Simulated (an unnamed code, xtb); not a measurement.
## Isomers of CHFNaSi in order of energy

4 gas-phase structures of CHFNaSi, found in a search over its isomers (lower ones may exist). Each was relaxed with GFN2-xTB:

A. a doublet given by its coordinates
B. a doublet given by its coordinates
C. `F/C=[Si]\[Na]`, a doublet
D. `F/C=[Si]/[Na]`, a doublet

B (Å):

```yaml
atoms:
  - { symbol: C, position_ang: [-0.7655, -0.0780, 0.0088] }
  - { symbol: F, position_ang: [1.4688, -0.8088, -1.2492] }
  - { symbol: Na, position_ang: [0.9258, 1.1397, -0.9984] }
  - { symbol: Si, position_ang: [0.5047, -1.3052, 0.1429] }
  - { symbol: H, position_ang: [-1.6510, -0.2127, 0.6346] }
```

Close contacts (Å): C1–Na3 2.31, C1–Si4 1.77, F2–Na3 2.04, F2–Si4 1.76, Na3–Si4 2.73, C1–H5 1.09.

A (Å):

| atom | x (Å) | y (Å) | z (Å) |
| --- | --- | --- | --- |
| C | -0.7530 | -0.3024 | -0.3655 |
| F | -0.2733 | 0.3067 | 2.2683 |
| Na | 0.1527 | 1.7920 | 0.0103 |
| Si | 0.1433 | -0.8064 | 1.0637 |
| H | -0.8034 | -1.0072 | -1.1988 |

Close contacts (Å): C1–Na3 2.31, C1–Si4 1.76, F2–Si4 1.69, Na3–Si4 2.80, C1–H5 1.09.

Estimate their order in r2SCAN-D4/def2-SVP energy at these geometries, lowest first.

Calculated order at r2SCAN-D4/def2-SVP: B (0.0), A (15.7), C (127.3), D (155.4) kJ/mol.

Energies above the lowest of each column, in kJ/mol:

```tsv
structure	GFN2-xTB	HF/STO-3G	r2SCAN-D4/def2-SVP
B	0.0	0.0	0.0
A	1.7	105.4	15.7
C	58.8	134.8	127.3
D	87.1	157.1	155.4
```

Every level run on B puts it lowest or level with the lowest. Some further structures that were screened fall inside this span and aren't listed. Frequencies (PBE0-D3(BJ)/def2-SVP) were run for B alone. Open shells are spin-unrestricted, some with notable spin contamination.

Over these structures GFN2-xTB departs from r2SCAN-D4/def2-SVP by 30.7 kJ/mol on average once a common shift is removed. The r2SCAN-D4/def2-SVP energy: about 5.1 s on a shared host. (unnamed code, xtb 6.7.1.)

Hardware for the timed runs behind this: one thread of Arm Neoverse V1. The machines were shared with other jobs. The unnamed code was a development build.
